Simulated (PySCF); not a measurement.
Species: C6H8Si.
SMILES with atom numbers: `[CH:1]#[C:2][SiH:3]1[CH2:4][CH:5]=[CH:6][CH2:7]1` (hydrogens: H8 on C1; H9 on Si3; H10, H11 on C4; H12 on C5; H13 on C6; H14, H15 on C7)

Linear response at B3LYP/def2-SVPD (PySCF, frozen core in the response, non-relativistic). Isolated species at its PBE0-D3(BJ)/def2-SVP geometry, gas phase.

Static isotropic polarisability: 92.92 au (13.77 Å³), principal values 76.8, 89.9, 112.0 au.

Problem. What is the polarisability at 1064 nm and at the sodium D line?

Solution. 93.89 au at 1064 nm (+1.0 %), 96.22 au at 589.3 nm (+3.5 %). The rise at 589.3 nm is 3.38 times that at 1064 nm; a pure ω² law gives 3.26. The lowest singlet lies at 211 nm, shorter than both wavelengths.

Problem. What is the isotropic C6 coefficient between two such molecules, C6 = (3/π)∫α(iω)² dω?

Solution. 3161 au (Eh·bohr⁶) by a ten-point quadrature over imaginary frequencies, which is 1890 eV·Å⁶ or 182 J·nm⁶/mol.

Problem. Which effective excitation energy ω̄ makes London's formula C6 = (3/4)α²ω̄ exact here?

Solution. ω̄ = 4·C6/(3α²) = 0.488 Eh = 13.3 eV. A one-pole form α(ω) = α/(1 − ω²/ω̄²) fitted to the 1064 nm value gives 11.4 eV.

Problem. The lowest 6 singlets have (eV, f): 5.86, 0.000; 5.92, 0.001; 5.93, 0.000; 6.08, 0.001; 6.09, 0.010; 6.62, 0.003. What share of the static polarisability do they carry in the sum over states α = Σ f/ω²?

Solution. 0.29 au, 0.3 % of α; the largest term, 0.20 au, is that of the state at 6.09 eV. Their oscillator strengths add up to 0.01. Higher states carry the rest.

Problem. What n − 1 at the D line would an ideal gas of it have at 273.15 K and 1 atm (2.6868 × 10¹⁹ cm⁻³), by n − 1 = 2π·N·α′?

Solution. 24.07 × 10⁻⁴, a formal value whether or not that pressure can be reached.

Problem. What does −C6/R⁶ come to at R = 12 Å between centres?

Solution. -61 J/mol. This is the leading, orientation-averaged term; C8 and higher terms are left out.

Cost: about 50 s of CPU time on one thread; the machine was shared, so the figure is rough. This is the whole response run at B3LYP/def2-SVPD, SCF included.
